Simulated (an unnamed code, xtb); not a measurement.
**C4H3ClO3: which of two isomers lies lower**

Structure X: `O=COC(=O)/C=C/Cl`, a singlet. Structure Y: `O=C1OC/C(=C\Cl)O1`, a singlet. Both are isolated molecules in the gas phase, relaxed with r2SCAN-D4/def2-SVP; the shapes shown needn't be the lowest conformers.

X (Å):

| atom | x (Å) | y (Å) | z (Å) |
| --- | --- | --- | --- |
| C | -1.2036 | -0.3133 | 0.0946 |
| C | 0.2130 | 0.4606 | -1.7093 |
| C | 1.2490 | -0.1612 | -2.5496 |
| C | 1.6326 | 0.4756 | -3.6690 |
| Cl | 2.8176 | -0.1313 | -4.7431 |
| O | -2.2416 | 0.0870 | -0.3267 |
| O | -0.0071 | -0.3396 | -0.5837 |
| O | -0.3428 | 1.5059 | -1.8962 |
| H | -1.0321 | -0.7789 | 1.0890 |
| H | 1.6742 | -1.1205 | -2.2461 |
| H | 1.1955 | 1.4370 | -3.9589 |

Y (Å):

```json
{"atom": "C", "x (Å)": "-1.8473", "y (Å)": "-0.9249", "z (Å)": "-0.6989"}
{"atom": "C", "x (Å)": "0.3174", "y (Å)": "-0.5679", "z (Å)": "-1.3391"}
{"atom": "C", "x (Å)": "-0.1086", "y (Å)": "0.4425", "z (Å)": "-0.3123"}
{"atom": "C", "x (Å)": "0.5828", "y (Å)": "1.4504", "z (Å)": "0.2286"}
{"atom": "Cl", "x (Å)": "2.2213", "y (Å)": "1.7160", "z (Å)": "-0.2595"}
{"atom": "O", "x (Å)": "-2.9365", "y (Å)": "-1.3840", "z (Å)": "-0.6097"}
{"atom": "O", "x (Å)": "-0.8539", "y (Å)": "-1.3663", "z (Å)": "-1.4970"}
{"atom": "O", "x (Å)": "-1.4056", "y (Å)": "0.1685", "z (Å)": "0.0209"}
{"atom": "H", "x (Å)": "1.1568", "y (Å)": "-1.1972", "z (Å)": "-0.9987"}
{"atom": "H", "x (Å)": "0.5910", "y (Å)": "-0.1090", "z (Å)": "-2.3042"}
{"atom": "H", "x (Å)": "0.1748", "y (Å)": "2.1333", "z (Å)": "0.9747"}
```

Runs give these differences E(Y) − E(X): GFN2-xTB −28.7 kcal/mol; HF/STO-3G −38.6 kcal/mol (at GFN2-xTB geometries); r2SCAN-D4/def2-SVP//GFN2-xTB −4.5 kcal/mol.

Question: Estimate E(Y) − E(X) at the level CCSD(T)/def2-SVP + ΔMP2/def2-TZVPP.

Answer: Not settled: CCSD(T)/def2-SVP + ΔMP2/def2-TZVPP gives E(Y) − E(X) = −2.9 kcal/mol, but this leans on the basis-set step: CCSD(T) alone gives +0.9 kcal/mol.

How the difference moves with the method:

| level | geometry | E(Y) − E(X) (kcal/mol) | departure from the last row (kcal/mol) | job, with rough time for the two |
| --- | --- | --- | --- | --- |
| GFN2-xTB | GFN2-xTB | −28.7 | −25.8 | optimisation |
| HF/STO-3G | GFN2-xTB | −38.6 | −35.8 | single point, 0.42 s |
| r2SCAN-D4/def2-SVP//GFN2-xTB | GFN2-xTB | −4.5 | −1.6 | single point, 3.3 s |
| r2SCAN-D4/def2-SVP | r2SCAN-D4/def2-SVP | −3.9 | −1.0 | optimisation, 55 s |
| HF/def2-SVP | r2SCAN-D4/def2-SVP | −1.0 | +1.9 | part of the CCSD(T) run |
| MP2/def2-SVP | r2SCAN-D4/def2-SVP | +1.4 | +4.3 | part of the CCSD(T) run |
| CCSD(T)/def2-SVP | r2SCAN-D4/def2-SVP | +0.9 | +3.8 | single point |
| CCSD(T)/def2-SVP + ΔMP2/def2-TZVPP | r2SCAN-D4/def2-SVP | −2.9 |  | single point, 68 s |

As drawn, Y has 2 C–O in place of 1 C=O. Structure X has no ring, Y a 5-membered ring.

MP2/def2-SVP, CCSD(T)/def2-SVP put the two in the other order. The largest departure from CCSD(T)/def2-SVP + ΔMP2/def2-TZVPP is that of HF/STO-3G, 35.8 kcal/mol. The last row adds to CCSD(T) the change of the MP2 difference between the two basis sets, here −3.8 kcal/mol, a large step that makes the value less sure.

With thermal terms from frequencies at re-optimised GFN2-xTB minima (ideal gas, soft modes damped towards free rotors, one conformer each, 298.15 K, 1 atm): on the last row, ΔE + ΔZPE = −1.0, ΔH = −1.9, ΔG = +0.4 kcal/mol.

The correlated steps freeze 12 core orbitals. Codes used: unnamed code, xtb 6.7.1; the last row on 4 threads of Arm Neoverse V1 on a shared host.

Wall-clock times with 11 atoms in the input: unnamed code (10 runs), 0.2 to 39 s each. They ran on 4 threads of Arm Neoverse V1. Each time covers all that its run computed. The machines were shared, and the unnamed code was a development build.
